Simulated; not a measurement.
`Cl[BH][GeH3]`. Charge 0, multiplicity 1.

Z-matrix (Å, degrees):
```
Ge
B 1 2.066
H 1 1.537 2 112.6
H 1 1.539 2 109.7 3 120.9
H 1 1.539 2 109.9 3 -121.1
Cl 2 1.738 1 119.4 3 179.0
H 2 1.193 1 124.5 3 -1.1
```

(1) List the harmonic frequencies (cm⁻¹, unscaled) at PBE0-D4/def2-TZVP. (Best estimate.)

(2) Is this a minimum?

Results:

(1) Computed: 54i, 160, 389, 452, 589, 744, 803, 861, 881, 888, 1061, 2141, 2144, 2154, 2645.

(2) No: 1 imaginary mode, so it is a saddle point.

Wall-clock times of runs on this molecule (7 atoms): PBE0-D4/def2-TZVP relaxation, 20 s; PBE0-D4/def2-TZVP vibrational analysis, 81 s. They ran on 2 threads (processor not recorded). The program was a development build.
